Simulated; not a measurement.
Program: an electronic-structure code.

The input (input.yaml):

```yaml
crystal:
  lattice:
    - [7.14, 0.0, 0.0]
    - [0.0, 7.14, 0.0]
    - [0.0, 0.0, 7.14]
  atoms:
    - { symbol: C, position: [0.5010077, 0.00014757, -0.00028014] }
    - { symbol: C, position: [0.62623983, 0.12529043, 0.12486668] }
    - { symbol: C, position: [0.75079733, 0.2504735, -0.00099599] }
    - { symbol: C, position: [0.87921555, 0.373699, 0.12726012] }
    - { symbol: C, position: [0.75079849, -0.00056107, 0.25003656] }
    - { symbol: C, position: [0.87928788, 0.12777916, 0.37326864] }
    - { symbol: C, position: [0.00208205, -0.00104154, -0.00146389] }
    - { symbol: C, position: [0.12525144, 0.12572823, 0.12527827] }
    - { symbol: C, position: [0.2510341, 0.25009974, -0.0001953] }
    - { symbol: C, position: [0.37542279, 0.37587779, 0.12529622] }
    - { symbol: C, position: [0.50217472, 0.49907247, -0.00144637] }
    - { symbol: C, position: [0.62693596, 0.62464041, 0.12568156] }
    - { symbol: C, position: [0.75133024, 0.74982498, 0.00046714] }
    - { symbol: C, position: [0.87651802, 0.87421244, 0.12567332] }
    - { symbol: C, position: [0.2510234, 0.00026692, 0.2497012] }
    - { symbol: C, position: [0.37542406, 0.12572986, 0.37548787] }
    - { symbol: C, position: [0.5008986, 0.25010915, 0.24969166] }
    - { symbol: C, position: [0.62605559, 0.37501295, 0.37457179] }
    - { symbol: C, position: [0.75326791, 0.49884337, 0.25193104] }
    - { symbol: C, position: [0.87640287, 0.62475099, 0.38054177] }
    - { symbol: C, position: [0.50219324, -0.00104829, 0.49863906] }
    - { symbol: C, position: [0.6269569, 0.12608653, 0.62419122] }
    - { symbol: C, position: [0.75328222, 0.25235933, 0.49839342] }
    - { symbol: C, position: [0.8763932, 0.38095495, 0.62432951] }
    - { symbol: C, position: [0.75134487, 0.00089921, 0.74937875] }
    - { symbol: C, position: [0.87652466, 0.12610756, 0.87376365] }
    - { symbol: C, position: [0.00164283, 0.49948878, 0.00091368] }
    - { symbol: C, position: [0.12742185, 0.62188193, 0.12731446] }
    - { symbol: C, position: [0.25067987, 0.75034087, -0.00097583] }
    - { symbol: C, position: [0.37585641, 0.87490994, 0.12487477] }
    - { symbol: C, position: [-0.00451517, 0.2412036, 0.24065231] }
    - { symbol: C, position: [0.2599286, 0.50556572, 0.24074771] }
    - { symbol: C, position: [0.37338025, 0.62187787, 0.37328554] }
    - { symbol: C, position: [0.50168876, 0.75034585, 0.25003538] }
    - { symbol: C, position: [0.6261511, 0.87500693, 0.37469602] }
    - { symbol: C, position: [0.00167316, 0.0013819, 0.499055] }
    - { symbol: C, position: [0.12746171, 0.12774911, 0.62147071] }
    - { symbol: C, position: [0.26005464, 0.24116299, 0.50529833] }
    - { symbol: C, position: [0.37343027, 0.37369843, 0.62150361] }
    - { symbol: C, position: [0.49977917, 0.49950228, 0.49905641] }
    - { symbol: C, position: [0.62472353, 0.62508491, 0.62463953] }
    - { symbol: C, position: [0.74967755, 0.75147362, 0.49991941] }
    - { symbol: C, position: [0.87608394, 0.87644272, 0.62463545] }
    - { symbol: C, position: [0.25068489, -0.00058014, 0.74991774] }
    - { symbol: C, position: [0.37586174, 0.12528009, 0.87447407] }
    - { symbol: C, position: [0.50173743, 0.25046099, 0.74993071] }
    - { symbol: C, position: [0.62615009, 0.37510283, 0.8745833] }
    - { symbol: C, position: [0.74967887, 0.50034078, 0.75104434] }
    - { symbol: C, position: [0.87606923, 0.62508093, 0.87598587] }
    - { symbol: C, position: [0.00231967, 0.74786804, 0.25194512] }
    - { symbol: C, position: [0.12614707, 0.87509431, 0.37458677] }
    - { symbol: "N", position: [-0.00981771, 0.51093341, 0.51054198] }
    - { symbol: C, position: [0.1201894, 0.62475715, 0.62434147] }
    - { symbol: C, position: [0.24878312, 0.74786152, 0.49840534] }
    - { symbol: C, position: [0.37505554, 0.87418633, 0.62419628] }
    - { symbol: C, position: [0.00231329, 0.25235771, 0.74744543] }
    - { symbol: C, position: [0.1261319, 0.37500038, 0.8746541] }
    - { symbol: C, position: [0.24877382, 0.49883425, 0.74744714] }
    - { symbol: C, position: [0.37503896, 0.62463265, 0.87378613] }
    - { symbol: C, position: [0.50024695, 0.74982027, 0.74938969] }
    - { symbol: C, position: [0.62592939, 0.87522826, 0.87479377] }
    - { symbol: C, position: [0.00079925, 0.75146257, 0.75103804] }
    - { symbol: C, position: [0.12603569, 0.87498467, 0.87457668] }
total_charge: -1
basis:
  ecutwfc: 420.0
kpoints:
  mp_grid: { grid: [2, 2, 2] }
hamiltonian:
  xc: pbe
  pseudopotentials: { kind: paw, paw: { folder: soft_1 } }
scf:
  occupations: { method: gaussian, width: 0.05 }
  lower_state_search: "off"
  max_iter: 3
neb:
  images: 2
  f_tol: 0.05
  max_iterations: 8
  order_check: false
  final_atoms:
    - { symbol: C, position: [0.50012043, -0.00012043, -0.00012043] }
    - { symbol: C, position: [0.62578905, 0.12519167, 0.12519167] }
    - { symbol: C, position: [0.75093503, 0.25041464, 0.00092079] }
    - { symbol: C, position: [0.87727398, 0.37623403, 0.12723848] }
    - { symbol: C, position: [0.75093503, 0.00092079, 0.25041464] }
    - { symbol: C, position: [0.87727398, 0.12723848, 0.37623403] }
    - { symbol: C, position: [4.811e-05, 0.00012383, 0.00012383] }
    - { symbol: C, position: [0.12530722, 0.12359822, 0.12359822] }
    - { symbol: C, position: [0.25004533, 0.24995467, -0.00134858] }
    - { symbol: C, position: [0.37640178, 0.37469278, 0.12359822] }
    - { symbol: C, position: [0.49987617, 0.49995189, 0.00012383] }
    - { symbol: C, position: [0.62429266, 0.62461613, 0.12471351] }
    - { symbol: C, position: [0.75011547, 0.74988453, 0.00018622] }
    - { symbol: C, position: [0.87538387, 0.87570734, 0.12471351] }
    - { symbol: C, position: [0.25004533, -0.00134858, 0.24995467] }
    - { symbol: C, position: [0.37640178, 0.12359822, 0.37469278] }
    - { symbol: C, position: [0.50134858, 0.24995467, 0.24995467] }
    - { symbol: C, position: [0.62623696, 0.37557066, 0.37557066] }
    - { symbol: C, position: [0.7526286, 0.50139331, 0.25315368] }
    - { symbol: C, position: [0.86588588, 0.63411412, 0.36933421] }
    - { symbol: C, position: [0.49987617, 0.00012383, 0.49995189] }
    - { symbol: C, position: [0.62429266, 0.12471351, 0.62461613] }
    - { symbol: C, position: [0.7526286, 0.25315368, 0.50139331] }
    - { symbol: C, position: [0.86588588, 0.36933421, 0.63411412] }
    - { symbol: C, position: [0.75011547, 0.00018622, 0.74988453] }
    - { symbol: C, position: [0.87538387, 0.12471351, 0.87570734] }
    - { symbol: C, position: [-9.056e-05, 0.50009056, -7.31e-06] }
    - { symbol: C, position: [0.12376597, 0.62272602, 0.12723848] }
    - { symbol: C, position: [0.24958536, 0.74906497, 0.00092079] }
    - { symbol: C, position: [0.37480833, 0.87421095, 0.12519167] }
    - { symbol: C, position: [0.00588697, 0.25028176, 0.25028176] }
    - { symbol: C, position: [0.24971824, 0.49411303, 0.25028176] }
    - { symbol: C, position: [0.37276152, 0.62272602, 0.37623403] }
    - { symbol: C, position: [0.49907921, 0.74906497, 0.25041464] }
    - { symbol: C, position: [0.62378573, 0.87621427, 0.37600547] }
    - { symbol: C, position: [-9.056e-05, -7.31e-06, 0.50009056] }
    - { symbol: C, position: [0.12376597, 0.12723848, 0.62272602] }
    - { symbol: C, position: [0.24971824, 0.25028176, 0.49411303] }
    - { symbol: C, position: [0.37276152, 0.37623403, 0.62272602] }
    - { symbol: C, position: [0.50000731, 0.50009056, 0.50009056] }
    - { symbol: C, position: [0.62509367, 0.62503179, 0.62503179] }
    - { symbol: C, position: [0.7505897, 0.7494103, 0.49920156] }
    - { symbol: C, position: [0.87496821, 0.87490633, 0.62503179] }
    - { symbol: C, position: [0.24958536, 0.00092079, 0.74906497] }
    - { symbol: C, position: [0.37480833, 0.12519167, 0.87421095] }
    - { symbol: C, position: [0.49907921, 0.25041464, 0.74906497] }
    - { symbol: C, position: [0.62378573, 0.37600547, 0.87621427] }
    - { symbol: C, position: [0.7505897, 0.49920156, 0.7494103] }
    - { symbol: C, position: [0.87496821, 0.62503179, 0.87490633] }
    - { symbol: C, position: [-0.00139331, 0.7473714, 0.25315368] }
    - { symbol: C, position: [0.12442934, 0.87376304, 0.37557066] }
    - { symbol: "N", position: [0.13592826, 0.36407174, 0.36407174] }
    - { symbol: C, position: [0.13066579, 0.63411412, 0.63411412] }
    - { symbol: C, position: [0.24684632, 0.7473714, 0.50139331] }
    - { symbol: C, position: [0.37528649, 0.87570734, 0.62461613] }
    - { symbol: C, position: [-0.00139331, 0.25315368, 0.7473714] }
    - { symbol: C, position: [0.12442934, 0.37557066, 0.87376304] }
    - { symbol: C, position: [0.24684632, 0.50139331, 0.7473714] }
    - { symbol: C, position: [0.37528649, 0.62461613, 0.87570734] }
    - { symbol: C, position: [0.49981378, 0.74988453, 0.74988453] }
    - { symbol: C, position: [0.6250023, 0.8749977, 0.8749977] }
    - { symbol: C, position: [0.00079844, 0.7494103, 0.7494103] }
    - { symbol: C, position: [0.12399453, 0.87621427, 0.87621427] }
```

Launched with:

```bash
$ dft run input.yaml --threads 4 --pin off --max-ram 10240MiB --backend cpu --events-out ev --progress --plain --runs-dir out
```

Question: Does this input run?

Answer: No converged result was reached.

```
[...]
Error: did not converge after 3 iterations: dr2 = 4.09e-1 (threshold 1.00e-7), under the density mixer `msr1`, which `scf.mixing.algorithm: auto` chose by the deck's other keys (type `scf.mixing.algorithm: msr1` to keep it); raise `scf.max_iter`, which need not help a stalled SCF, or adjust the mixing (`scf.mixing`) or, under a smearing, its width (`scf.occupations.width`, in either direction: another width is another result); this run sums exchange and correlation on more points than the dense …
```

The run behind this (63 atoms in its input, 3 SCF iterations) lasted 5.6 s of wall time on 4 threads of Arm Neoverse V2, with a peak memory of 1.8 GiB. The host was shared, and the program was a development build.
